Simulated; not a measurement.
Db, configuration [Rn] 5f14 6d3 7s2. All-electron calculation, Dirac Kohn-Sham, PBE, spin-unpolarised, spherical densities, point nucleus; open shells fill j = l - 1/2 first. Program: a radial shooting solver on a logarithmic mesh with Libxc functionals.

Normalised radial functions P(r) = r R(r) (large component), r in bohr:

r           6p3/2    7s1/2    6d3/2
0.001053   0.0023   0.0354   0.0000
0.001236   0.0030   0.0382   0.0001
0.00145    0.0040   0.0410   0.0001
0.001688   0.0053   0.0435   0.0001
0.001981   0.0070   0.0460   0.0002
0.002325   0.0092   0.0482   0.0003
0.002728   0.0121   0.0500   0.0004
0.003201   0.0158   0.0511   0.0005
0.003757   0.0207   0.0512   0.0007
0.004373   0.0264   0.0503   0.0010
0.005132   0.0341   0.0478   0.0015
0.006023   0.0436   0.0435   0.0021
0.007068   0.0552   0.0370   0.0030
0.008294   0.0692   0.0281   0.0044
0.009656   0.0847   0.0173   0.0061
0.01133    0.1033   0.0035   0.0088
0.0133     0.1236  -0.0124   0.0125
0.0156     0.1445  -0.0296   0.0176
0.01831    0.1640  -0.0466   0.0246
0.02132    0.1788  -0.0607   0.0333
0.02502    0.1868  -0.0711   0.0452
0.02936    0.1824  -0.0738   0.0601
0.03445    0.1610  -0.0661   0.0779
0.04043    0.1185  -0.0463   0.0979
0.04707    0.0576  -0.0165   0.1171
0.05523   -0.0250   0.0229   0.1348
0.06481   -0.1163   0.0634   0.1453
0.07606   -0.1986   0.0939   0.1429
0.08926   -0.2482   0.1026   0.1217
0.1047    -0.2411   0.0803   0.0779
0.1219    -0.1683   0.0300   0.0160
0.1431    -0.0278  -0.0419  -0.0626
0.1679     0.1457  -0.1089  -0.1390
0.1971     0.2937  -0.1407  -0.1905
0.2313     0.3498  -0.1143  -0.1944
0.2692     0.2768  -0.0348  -0.1416
0.3159     0.0713   0.0784  -0.0313
0.3708    -0.2009   0.1717   0.1086
0.4351    -0.4300   0.1941   0.2343
0.5106    -0.5070   0.1220   0.2992
0.5944    -0.3877  -0.0156   0.2756
0.6975    -0.0850  -0.1769   0.1585
0.8186     0.3049  -0.2863  -0.0276
0.9606     0.6632  -0.2948  -0.2398
1.127      0.8975  -0.1915  -0.4352
1.312      0.9693  -0.0141  -0.5762
1.54       0.9004   0.2086  -0.6628
1.807      0.7334   0.4159  -0.6858
2.121      0.5300   0.5664  -0.6560
2.489      0.3407   0.6392  -0.5894
2.921      0.1941   0.6328  -0.5009
3.4        0.1007   0.5657  -0.4080
3.99       0.0436   0.4538  -0.3106
4.682      0.0160   0.3278  -0.2222
5.495      0.0048   0.2130  -0.1490
6.448      0.0012   0.1235  -0.0930
7.507      0.0002   0.0652  -0.0548
8.809      0.0000   0.0287  -0.0283
10.34      0.0000   0.0106  -0.0130

6p3/2: eigenvalue -31.314 eV, 4 radial nodes at r = 0.0528, 0.147, 0.330, 0.723 bohr, <r> = 1.50 bohr, 90 % of the charge inside 2.17 bohr. 7s1/2: eigenvalue -6.148 eV, 6 radial nodes at r = 0.0118, 0.0505, 0.131, 0.283, 0.585, 1.33 bohr, <r> = 3.16 bohr, 90 % of the charge inside 4.66 bohr. 6d3/2: eigenvalue -3.186 eV, 3 radial nodes at r = 0.126, 0.328, 0.801 bohr, <r> = 2.47 bohr, 90 % of the charge inside 3.98 bohr.

Time and hardware: the calculation behind this took 0.23 s (wall time) on one thread (processor not recorded).
